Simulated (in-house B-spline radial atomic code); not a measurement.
Settings and results of a run for the thorium ion Th¹²⁺. Computed with an all-electron radial atomic-structure program (B-spline basis): scalar-relativistic (X2C) BHandHLYP, spin-polarised, spherical fractional occupations, exact exchange averaged over the configuration, Fermi nucleus of rms radius 5.7848 fm.

Command:
```bash
python run_scf.py task.json out
```
Settings (nuclear radius in fm, mass in u):
```
Z                90
configuration    [Xe] 4f14 5d10
hamiltonian      x2c
method           bhandhlyp
spin_polarised   True
nucleus          fermi
rms_radius       5.7848
atomic_mass      232.03805
speed_of_light   137.035999084
exact_exchange   averaged over the configuration
```

Output (hartree, bohr):
```
 radial grid: 64 intervals, B-splines of order 8, outer radius 11.4173 bohr

 iter        energy (Eh)    residual
    1      -26399.608304    1.55e+00
    2      -26415.644326    4.73e-01
    3      -26419.332047    1.35e-01
    4      -26419.516870    4.52e-02
    5      -26419.534684    1.29e-02
    6      -26419.536375    4.72e-03
    7      -26419.536612    3.39e-05
    8      -26419.536612    3.04e-06
    9      -26419.536612    3.68e-07

 total energy                    -26419.53661
 kinetic                           31995.5014
 electron-nucleus                 -67376.2107
 Hartree                            9421.2464
 exact exchange                     -226.8883
 exchange-correlation               -233.1853

 orbital      occ     eigenvalue          <r>       <r^2>       <1/r>       r_max
 1s up      1.000     -4044.5200     0.013172 0.000249773     135.376    0.007386
 1s down    1.000     -4044.5200     0.013172 0.000249773     135.376    0.007386
 2s up      1.000      -758.1947    0.0582098  0.00408743     32.2906     0.04972
 2s down    1.000      -758.1947    0.0582098  0.00408743     32.2906     0.04972
 2p up      3.000      -640.4965    0.0540549  0.00359789     24.0514     0.04159
 2p down    3.000      -640.4965    0.0540549  0.00359789     24.0514     0.04159
 3s up      1.000      -196.2940     0.151976    0.026592      11.434      0.1413
 3s down    1.000      -196.2940     0.151976    0.026592      11.434      0.1413
 3p up      3.000      -163.0408     0.155242   0.0280871     9.28735      0.1428
 3p down    3.000      -163.0408     0.155242   0.0280871     9.28735      0.1428
 3d up      5.000      -131.0249      0.14215   0.0236376     8.42742       0.117
 3d down    5.000      -131.0249      0.14215   0.0236376     8.42742       0.117
 4s up      1.000       -54.8431     0.331452    0.124113     4.79025      0.3155
 4s down    1.000       -54.8431     0.331452    0.124113     4.79025      0.3155
 4p up      3.000       -43.8120     0.354289    0.142693      4.0383      0.3345
 4p down    3.000       -43.8120     0.354289    0.142693      4.0383      0.3345
 4d up      5.000       -31.6956     0.369677     0.15737     3.59136      0.3392
 4d down    5.000       -31.6956     0.369677     0.15737     3.59136      0.3392
 5s up      1.000       -17.0570     0.697449    0.542964     2.06875      0.6611
 5s down    1.000       -17.0570     0.697449    0.542964     2.06875      0.6611
 5p up      3.000       -13.5898     0.774693    0.671671     1.75809      0.7281
 5p down    3.000       -13.5898     0.774693    0.671671     1.75809      0.7281
 4f up      7.000       -18.9610     0.369204    0.159849     3.22548      0.2965
 4f down    7.000       -18.9610     0.369204    0.159849     3.22548      0.2965
 5d up      5.000        -9.5597     0.897331    0.907517      1.4674      0.8242
 5d down    5.000        -9.5597     0.897331    0.907517      1.4674      0.8242
```

Time taken, with all properties: 0.79 s on 1 thread of Arm Neoverse V1 (shared host).

One-electron X2C: radii and densities carry no picture-change correction, so inner-shell <1/r> comes out high (for 1s by about 2 % at Z = 33, 5 % at 54, 10 % at 75, 30 % at 118) and <r> low.
